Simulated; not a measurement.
Results of a calculation; reference values are marked as such.
Am, configuration [Rn] 5f7 7s2.

Code: a radial shooting solver on a logarithmic mesh with Libxc functionals. Model: scalar-relativistic Kohn-Sham, r2SCAN, spin-polarised, spherical densities, finite nucleus; open shells are filled with parallel spins first (spin-orbit coupling, left out, can overturn this in heavy ions); meta-GGA in the generalised Kohn-Sham scheme; Fermi nuclear charge, rms radius 5.9048 fm.

Energy parts (eV):
part                       energy
total                  -826408.79
kinetic                 984084.36
electron-nucleus      -2103274.00
Hartree                 306410.29
exchange-correlation    -13629.43

Orbitals (lengths in bohr, moments of r in powers of bohr; r(max) is where P^2 peaks; r(90%) holds 90 % of the orbital's charge):
orbital,occ.,eigenvalue (eV),r(90%),r(max),<r^2>
1s down,1,-125537.3,0.0242,0.007661,0.0002390
1s up,1,-125537.3,0.0242,0.007661,0.0002390
2s down,1,-23801.56,0.0854,0.04594,0.003553
2s up,1,-23801.55,0.0854,0.04594,0.003553
2p down,3,-19554.70,0.0840,0.03961,0.003232
2p up,3,-19554.70,0.0840,0.03961,0.003232
3s up,1,-6086.315,0.207,0.1302,0.02273
3s down,1,-6085.279,0.207,0.1302,0.02273
3p up,3,-4912.469,0.218,0.1338,0.02469
3p down,3,-4911.384,0.218,0.1338,0.02469
3d up,5,-3938.656,0.206,0.1097,0.02065
3d down,5,-3937.834,0.206,0.1096,0.02064
4s up,1,-1587.165,0.434,0.2896,0.1042
4s down,1,-1586.678,0.434,0.2896,0.1042
4p up,3,-1202.816,0.474,0.3107,0.1224
4p down,3,-1202.505,0.474,0.3108,0.1224
4d up,5,-830.6847,0.503,0.3136,0.1332
4d down,5,-830.2980,0.503,0.3137,0.1332
4f up,7,-443.4924,0.515,0.2713,0.1302
4f down,7,-442.6425,0.515,0.2715,0.1300
5s up,1,-357.7425,0.887,0.5989,0.4427
5s down,1,-354.7998,0.883,0.5971,0.4391
5p up,3,-238.1445,1.01,0.6662,0.5644
5p down,3,-233.9725,1.00,0.6636,0.5589
5d up,5,-114.9477,1.20,0.7482,0.7765
5d down,5,-109.7171,1.20,0.7447,0.7706
6s up,1,-53.4601,1.97,1.268,2.147
6s down,1,-48.9277,2.02,1.278,2.236
6p up,3,-24.7580,2.50,1.523,3.368
6p down,3,-21.6427,2.59,1.546,3.595
7s up,1,-4.1214,5.93,3.442,18.43
5f up,7,-4.0360,2.16,0.9559,2.208
7s down,1,-3.6147,6.46,3.679,21.67

The highest occupied level is 7s down at -3.615 eV. The density falls to 0.001 e/bohr^3 at r = 5.24 bohr.

Empty levels of this run are not shown, since the potential may be unsettled where no density lies.

Time and hardware: the calculation behind this took 1.7 s of wall time on one thread (processor not recorded).
